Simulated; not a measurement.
**Cost against result**

Saddle point of CH5BCl2O, closed shell (CH₃BCl₂ ([CH3][B]([Cl])[Cl]) + H₂O → BHCl₂O ([OH][B]([Cl])[Cl]) + CH₄; bonds formed: C2–H5; dative contacts that become bonds: B1–O6; bonds broken: B1–C2, H5–O6), PBE0-D4/def2-TZVP structure:

```
10
angstrom
B -0.6139 0.1120 -0.4266
C 0.9938 0.3809 0.2811
Cl -0.4304 -0.8385 -1.9638
Cl -1.4556 1.6902 -0.5606
H 0.0164 -0.4550 0.7391
O -1.2015 -0.7725 0.6747
H 1.3443 0.8907 -0.6156
H 1.0236 1.0878 1.1107
H 1.7030 -0.4420 0.4356
H -1.3797 -1.6535 0.3255
```

Barriers are electronic and count from the start structure reached by relaxing down the imaginary mode.

Computed with an electronic-structure code (basis: as named in each row); correlated methods freeze the cores. B3LYP uses VWN-RPA correlation. Extrapolation: Hartree–Fock as exp(−7.88 √X), correlation as X^−2.97.

Times are rough, for one single point on 4 threads of a shared host (Intel Xeon).

The estimate by CCSD(T) at an estimated basis limit (MP2 extrapolated from triple and quadruple zeta, plus CCSD(T) − MP2 in triple zeta) is 36.10 kcal/mol.

```tsv
method	basis	time (s)	barrier (kcal/mol)	method less estimate
HF	STO-3G	under 1	78.24	42.13
PBE-D4	STO-3G	2	46.07	9.96
SPW92	def2-SVP	2	23.30	-12.80
B3LYP-D4	6-31G	3	40.19	4.08
PBE-D4	def2-SVP	3	27.22	-8.88
SPW92	def2-TZVPP	4	25.31	-10.79
PBE0-D4	def2-SVP	4	31.39	-4.72
BLYP-D4	def2-TZVPP	5	32.44	-3.67
PBE-D4	def2-TZVPP	6	28.81	-7.29
r2SCAN-D4	def2-TZVPP	8	31.32	-4.78
PBE0-D4	def2-TZVPP	8	32.32	-3.79
BHLYP-D4	def2-TZVPP	8	39.30	3.19
B3LYP-D4	def2-TZVPP	9	34.90	-1.21
wB97M-V	def2-SVP	10	33.80	-2.31
r2SCAN0-D4	def2-TZVPP	11	33.80	-2.31
CAM-B3LYP-D4	def2-TZVPP	11	35.51	-0.59
B97M-V	def2-TZVPP	14	34.86	-1.25
CCSD(T)	def2-SVP	15	36.33	0.22
wB97M-V	def2-TZVPP	15	34.95	-1.16
B2PLYP	def2-TZVPP	15	35.33	-0.77
wB97X-V	def2-TZVPP	16	35.01	-1.10
RPA on PBE	def2-TZVPP	16	35.34	-0.76
PBE-QIDH	def2-TZVPP	18	34.56	-1.55
MP2	def2-QZVPP	58	34.11	-2.00
CCSD(T)	def2-TZVPP	200	35.97	-0.13
```

All methods are single points on the PBE0-D4 structures.

T1 diagnostic: at most 0.011.

The step is the kind of ligand exchange by which a precursor binds to a hydroxyl group, or is hydrolysed, in atomic layer deposition of oxides.

Labels in which every atom is bracketed show which atoms are joined, not bond orders.
